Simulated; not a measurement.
CAuO (SMILES [O+]#[C-]->[Au+]), charge +1, singlet, at a GFN2-xTB geometry (such geometries of metal compounds can be far from the true shape) (the multiplicity is a formal guess) (core potentials on Au). Base run: B3LYP/def2-SV(P).

The program was given this input:
Input:
```yaml
crystal:
  periodic: [false, false, false]
  atoms:
    - {symbol: Au, position_ang: [-0.00000000, -0.00000000, -0.37575670]}
    - {symbol: O, position_ang: [0.00000000, 0.00000000, 2.59477289]}
    - {symbol: C, position_ang: [0.00000000, 0.00000000, 1.48776598]}
basis:
  gaussian:
    orbitals: def2-SV_P_.json
hamiltonian:
  xc: b3lyp
total_charge: 1
```
The basis file holds def2-SV(P) in the JSON format of the Basis Set Exchange.

Variants of this job, named by their change:

| change | ΔE vs base (kcal/mol) | <S^2> |
|---|---|---|
| base | 0.000 | 0.000 |
| charge = 3; multiplicity = 1 | 1077.3 | 0.000 |
| charge = 0; multiplicity = 2 | -168.3 | 0.752 |
| charge = 2; multiplicity = 4; reference = restricted open-shell | 577.5 | 3.750 |
| reference = unrestricted | 0.000 | 0.000 |
| charge = 0; multiplicity = 2; reference = restricted open-shell | -168.1 | 0.750 |
| charge = 1; multiplicity = 3 | ? | ? |
| charge = 1; multiplicity = 5 | ? | ? |
| charge = 2; multiplicity = 4 | 577.0 | 3.755 |
| charge = 2; multiplicity = 2 | ? | ? |

Fill in the missing entries.


- charge = 1; multiplicity = 3, ΔE vs base (kcal/mol): 89.6
- charge = 1; multiplicity = 3, <S^2>: 2.002
- charge = 1; multiplicity = 5, ΔE vs base (kcal/mol): 259.0
- charge = 1; multiplicity = 5, <S^2>: 6.004
- charge = 2; multiplicity = 2, ΔE vs base (kcal/mol): 428.5
- charge = 2; multiplicity = 2, <S^2>: 0.751

All states are at the same geometry, so the differences are vertical. Another spin state of an ion may lie lower. Anions depend strongly on diffuse functions, and one that lies above the neutral species isn't bound at this level. A row whose <S^2> is well above S(S+1) is a mixture of spin states.
